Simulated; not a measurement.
Harmonic frequencies (cm⁻¹) at PBE0-D4/def2-TZVP from the program: 238, 310, 322, 386, 420, 566, 619, 730, 744, 763, 1236, 1672, 1942, 2115, 2724.

Q: Which molecule is it?
A. `F[SiH]1[SiH2][Se]1`
B. `N[SiH2][TeH]`
C. `[BH]1[AlH][GeH2]1`
D. `ClC(=[Se])CBr`

A: C.

Wall-clock times of runs on species here: PBE0-D4/def2-TZVP vibrational analysis (4 runs), 69 s to 6 min each. They ran on 2 threads of various AMD EPYC, Arm Neoverse and Intel Xeon processors, plus one NVIDIA H100 GPU for one of the runs. Shared hosts and GPUs; development build.
